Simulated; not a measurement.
Results of a calculation; reference values are marked as such.
Md I, configuration [Rn] 5f13 7s2. Level of theory: Dirac Kohn-Sham, AM05, spin-unpolarised, spherical densities, finite nucleus; open shells fill j = l - 1/2 first; Fermi nuclear charge, rms radius 5.89 fm (estimated from 0.836 A^(1/3) + 0.57 fm) (a radial shooting solver on a logarithmic mesh with Libxc functionals).

Unscreened Slater integrals over Kohn-Sham orbitals (eV). Large and small components are both included.

\begin{tabular}{lr}
integral & value \\ \hline
F0(7s1/2,7s1/2) & 6.4766 \\
F0(7s1/2,5f7/2) & 8.3117 \\
G3(7s1/2,5f7/2) & 0.41357 \\
F0(7s1/2,5f5/2) & 8.3374 \\
G3(7s1/2,5f5/2) & 0.37030 \\
F0(7s1/2,6p3/2) & 8.0513 \\
G1(7s1/2,6p3/2) & 0.97929 \\
F0(5f7/2,5f7/2) & 22.445 \\
F2(5f7/2,5f7/2) & 10.898 \\
F4(5f7/2,5f7/2) & 7.0595 \\
F6(5f7/2,5f7/2) & 5.1667 \\
F0(5f7/2,5f5/2) & 22.900 \\
F2(5f7/2,5f5/2) & 11.148 \\
F4(5f7/2,5f5/2) & 7.2315 \\
G2(5f7/2,5f5/2) & 11.127 \\
G4(5f7/2,5f5/2) & 7.2209 \\
G6(5f7/2,5f5/2) & 5.2891 \\
F0(5f7/2,6p3/2) & 16.855 \\
F2(5f7/2,6p3/2) & 7.0028 \\
G2(5f7/2,6p3/2) & 4.4011 \\
G4(5f7/2,6p3/2) & 3.2303 \\
F0(5f5/2,5f5/2) & 23.377 \\
F2(5f5/2,5f5/2) & 11.424 \\
F4(5f5/2,5f5/2) & 7.4239 \\
F0(5f5/2,6p3/2) & 17.041 \\
F2(5f5/2,6p3/2) & 6.9298 \\
G2(5f5/2,6p3/2) & 4.1648 \\
G4(5f5/2,6p3/2) & 3.0874 \\
F0(6p3/2,6p3/2) & 14.660 \\
F2(6p3/2,6p3/2) & 7.9404 \\
\end{tabular}

The run behind this took 0.24 s of wall time on one thread (processor not recorded).
